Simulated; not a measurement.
Calculated with an electronic-structure code (gas phase, PBE0-D4/def2-TZVP geometries, no zero-point term in ΔE). CCSD(T)/CBS is the MP2 limit (def2-TZVPP, def2-QZVPP) plus CCSD(T) − MP2 in def2-TZVPP, frozen cores. DFT in def2-TZVPP. Each species was taken in one conformer, which may not be the lowest.

Reaction (isomerisation): `CC(F)(F)OCF` → `COC(F)C(F)F`

```tsv
level	ΔE (kJ/mol)
revPBE	66.5
CAM-B3LYP	71.3
```

What does CCSD(T)/CBS give? (Estimate.)

The calculation gave: +72.1 kJ/mol. The listed levels differ from it by -5.6, -0.8 kJ/mol.

Largest T1 diagnostic among the species: 0.012.

At CCSD(T), def2-SVP lies +7.7 kJ/mol from the extrapolated value and def2-TZVPP +0.2 kJ/mol. From BLYP to BHLYP (50 % exact exchange), in def2-TZVPP and without D4, ΔE moves by +6.7 kJ/mol. Leaving LDA and LC-ωPBE aside and taking each functional with its dispersion term where it has one, the values, not all of them listed here, spread over 11.8 kJ/mol, from BLYP-D4 to r2SCAN0-D4. LDA lies +8.2 kJ/mol from PBE without D4.

CCSD(T)/CBS has its own doubt, a few kJ/mol and more with outer-core shells, so smaller differences from it don't rank the levels.

Wall-clock times of runs on species here (12 atoms): BLYP-D4/def2-TZVPP single point (2 runs), 1.4 to 2.9 s each; CCSD(T)/def2-TZVPP single point (2 runs), 5.7 to 13 min each. They ran on 4 to 8 threads of Arm Neoverse V1 or Arm Neoverse V2. The hosts were shared, so the times are rough. The program was a development build.
